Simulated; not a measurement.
`BC(=O)C(C)F` + `FCC(F)F` → `CC(F)C(F)(F)CF` + `BC=O`  (formal exchange of groups at a C–C bond)

Gas-phase electronic energies from the program, PBE0-D4/def2-TZVP geometries. CCSD(T)/CBS is the MP2 limit (def2-TZVPP, def2-QZVPP) plus CCSD(T) − MP2 in def2-TZVPP, frozen cores. Each species was taken in one conformer, which may not be the lowest. Close contacts that the SMILES don't draw, and that count in the energies: O···B 1.75 Å in `BC(=O)C(C)F`.

| species | CCSD(T)/CBS(def2) energy (Eh) |
| --- | --- |
| `BC(=O)C(C)F` | -317.47934 |
| `FCC(F)F` | -377.27138 |
| `CC(F)C(F)(F)CF` | -554.98621 |
| `BC=O` | -139.76288 |

Work out ΔE.

ΔE = (-554.98621) + (-139.76288) − (-317.47934) − (-377.27138) = 0.00163 Eh = +4.3 kJ/mol.

Largest T1 diagnostic among the species: 0.021, so the coupled-cluster value is less sure than usual.

The D4 term adds −3.4 kJ/mol with B3LYP and −1.8 kJ/mol with PBE0; it sums over pairs of atoms, weighted by their polarisabilities, and B3LYP, whose exchange is more repulsive, gets the larger term. Leaving LDA and LC-ωPBE aside and taking each functional with its dispersion term where it has one, the values, not all of them listed here, spread over 12.6 kJ/mol, from BHLYP-D4 to PBE-D4.

B3LYP here is the variant with VWN-RPA as its local correlation; programs differ in this.

Wall times of runs on species here (6 to 14 atoms): PBE-D4/def2-TZVPP single point (4 runs), 1.1 to 14 s each on 2 to 4 threads, plus one NVIDIA H100 GPU for one of the runs; PBE0-D4/def2-TZVP vibrational analysis (3 runs), 29 s to 2.7 min each on 2 to 4 threads. They ran on various AMD EPYC and Arm Neoverse processors (where recorded). Some hosts and some GPUs were shared with other jobs. The program was a development build.
